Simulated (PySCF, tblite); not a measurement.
Isomers of C10H15N. Level: GFN2-xTB in tblite, geometry and Hessian alike; calculated harmonic values, unscaled, isolated species. Against measured fundamentals such values can be off by several per cent, at times by over 20. One conformer each.

Electronic energies: PBE0-D3(BJ)/def2-SVP at its own geometries (PySCF, gas phase).

```csv
SMILES,"electronic energy, lowest = 0 (kcal/mol)"
C=CC1=CCCCN1C1CC1,42.4
CCN(CC)c1ccccc1,0.0
Cc1cccc(C)c1N(C)C,4.2
```

How do GFN2-xTB zero-point energies change the relative energies?

```
           SMILES  ZPE (kcal/mol)  of it from modes above 1550 cm⁻¹  electronic (kcal/mol)  with ZPE, lowest = 0 (kcal/mol)  lowest mode (cm⁻¹)  rings
  CCN(CC)c1ccccc1           141.4                              69.6                    0.0                              0.0                  54      1
Cc1cccc(C)c1N(C)C           140.1                              68.9                    4.2                              2.8                  75      1
C=CC1=CCCCN1C1CC1           140.9                              69.6                   42.4                             41.9                  46      2
```

The zero-point energies span 1.3 kcal/mol, from `Cc1cccc(C)c1N(C)C` to `CCN(CC)c1ccccc1`. The order is unchanged.

And how do the electronic energies of GFN2-xTB itself compare?

`CCN(CC)c1ccccc1` 0.0; `Cc1cccc(C)c1N(C)C` 1.9; `C=CC1=CCCCN1C1CC1` 33.0 kcal/mol, lowest = 0. Against the energies above, taken from the same isomer `CCN(CC)c1ccccc1`, the largest difference is 9.4 kcal/mol. The two levels were optimised apart and needn't hold the same conformer.

What do entropy and thermal enthalpy add at 298.15 K and 1 bar (rigid rotor, harmonic oscillator, one conformer each)?

```tsv
SMILES	point group	symmetry number	S (cal/(mol K))	H − H(0) (kcal/mol)	ZPE + H − H(0) − TS (kcal/mol)
CCN(CC)c1ccccc1	C2	2	103.6	7.80	118.3
Cc1cccc(C)c1N(C)C	C1	1	105.4	8.18	116.8
C=CC1=CCCCN1C1CC1	C1	1	102.9	7.50	117.8
```

Wall times with 26 atoms in the input: PBE0-D3(BJ)/def2-SVP geometry optimisation in PySCF (3 runs), 2.2 to 3.7 min each. They ran on 2 threads of AMD EPYC 7B13 or Intel Xeon Platinum 8259CL. Each time covers all that its run computed. The hosts were shared with other jobs.
